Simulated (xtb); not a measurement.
Species: H2OSi, SMILES `O[SiH]` (charge 0, multiplicity 3).

Problem. Give a relaxed geometry from GFN2-xTB in xtb.

Solution. Several could match; the one computed here: the end point of this relaxation (other conformers can exist; outside a Z-matrix the atoms follow the SMILES, hydrogens last).
Z-matrix (Å, degrees):
```
Si
O 1 1.6428
H 2 0.9588 1 121.84
H 1 1.4488 2 115.55 3 -84.59
```
